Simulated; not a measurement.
The numbers below are computed, except where a source is named.
All-electron atom: Lr IX in [Rn] 5f9. Level of theory: Dirac Kohn-Sham, PBE, spin-unpolarised, spherical densities, point nucleus; open shells are shared between the two j in proportion to 2j + 1 (a radial shooting solver on a logarithmic mesh with Libxc functionals).

Radial electron density D(r) = 4 pi r^2 rho(r):

| r (bohr) | D(r) (e/bohr) |
|---|---|
| 0.0005648 | 23.26 |
| 0.0007532 | 32.68 |
| 0.001005 | 45.30 |
| 0.00134 | 61.72 |
| 0.001787 | 82.14 |
| 0.002384 | 106.0 |
| 0.003179 | 131.3 |
| 0.00424 | 154.3 |
| 0.00561 | 169.2 |
| 0.007483 | 172.3 |
| 0.009981 | 162.8 |
| 0.01331 | 150.1 |
| 0.01775 | 151.1 |
| 0.02368 | 174.9 |
| 0.03158 | 201.9 |
| 0.04212 | 197.6 |
| 0.05618 | 170.9 |
| 0.07494 | 178.6 |
| 0.09995 | 204.5 |
| 0.1333 | 169.2 |
| 0.1778 | 134.8 |
| 0.2371 | 154.7 |
| 0.3163 | 117.5 |
| 0.4218 | 63.32 |
| 0.5582 | 56.23 |
| 0.7444 | 42.54 |
| 0.9929 | 24.61 |
| 1.324 | 12.35 |
| 1.766 | 3.538 |
| 2.356 | 0.4057 |
| 3.142 | 0.01341 |

D(r) has 4 maxima, at r = 0.00691, 0.0353, 0.101, 0.243 bohr, and minima at 0.0153, 0.0623, 0.175 bohr, inside which lie 2.15, 10.74, 30.25 electrons.

Run time: the run behind this needed 0.19 s on one thread (processor not recorded).
